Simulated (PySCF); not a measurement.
Structure with atom numbers: `[CH3:1][SiH2:2][NH:3][C:4](=[O:5])[C@@H:6]([CH3:7])[O:8][SiH3:9]` (H(Xn): hydrogen on atom n). Ha(Si2) is pro-R; Hb(Si2) is pro-S.

Computed data (PySCF 2.14): coordinates at the GFN2-xTB level, GIAO PBE0/pcSseg-1 shieldings. No solvent, non-relativistic Hamiltonian, one averaged value for each set of equivalent atoms, a single conformation.

Referencing at the same level of theory: ¹³C (σref 186.93), ¹H (σref 31.72), ²⁹Si (σref 349.16) against TMS; ¹⁵N (σref 267.73) vs NH3; ¹⁷O (σref 336.08) vs H2O.

| atoms | nucleus | count | δ (ppm) |
| --- | --- | --- | --- |
| N3 | ¹⁵N | 1 | 120.2 |
| H(Si9) | ¹H | 3 | 5.06 |
| Hb(Si2) | ¹H | 1 | 4.96 |
| C6 | ¹³C | 1 | 70.5 |
| H(N3) | ¹H | 1 | 4.25 |
| O5 | ¹⁷O | 1 | 401.3 |
| Si2 | ²⁹Si | 1 | ? |
| Ha(Si2) | ¹H | 1 | ? |
| C7 | ¹³C | 1 | 25.0 |
| Si9 | ²⁹Si | 1 | -50.8 |
| O8 | ¹⁷O | 1 | 26.8 |
| C4 | ¹³C | 1 | ? |
| H(C1) | ¹H | 3 | ? |
| C1 | ¹³C | 1 | ? |
| H(C6) | ¹H | 1 | 4.38 |
| H(C7) | ¹H | 3 | 1.35 |

Task: Complete the table.

Result: 
- C4: 186.9 ppm, amide carbonyl carbon; it is a carbonyl in resonance with an O or N lone pair, the region of acids, esters and amides
- C1: -6.3 ppm, methyl carbon bonded to Si; an electropositive neighbour leaves it electron-rich and shielded
- Ha(Si2): 5.02 ppm, hydrogen on a silicon bonded to C, N
- H(C1): 0.18 ppm, hydrogen on a methyl carbon bonded to Si; an electropositive neighbour shields it, as in TMS itself
- Si2: -40.5 ppm, silicon bonded to C, N, 2 H

OH and NH positions are those of a molecule without intermolecular hydrogen bonds; in solution they move with solvent, concentration and temperature, and exchange usually removes their couplings. Shifts are as computed. Against solution values, carbons near 30 ppm lie about +3 ppm off and those near 130 ppm about +5 ppm. Of 1309 compounds with measured shifts, 239 miss one by over three times the rms of a fit or turn the order of signals round; such compounds aren't used in these exercises. Hydrogen bonding in solution shields acid and N–H amide carbonyl oxygens by tens of ppm. Hydrogen bonding in solution deshields acid and N–H amide carbonyl carbons by as much as 10 ppm beyond these values. Unscaled 17O shifts of doubly bonded oxygen tend to come out too high, by tens of ppm or more. Experimental scales use liquid or dissolved standards, which lie at an offset from isolated NH3 (liquid NH3: subtract about 20 ppm) and H2O (liquid H2O: subtract about 36 ppm).

Time and hardware: the PBE0/pcSseg-1 NMR shielding run behind this (22 atoms in its input) needed 58 s of wall time on one thread of Arm Neoverse V1, with a peak memory of 1.1 GiB. The host was shared with other jobs, which can slow a run.
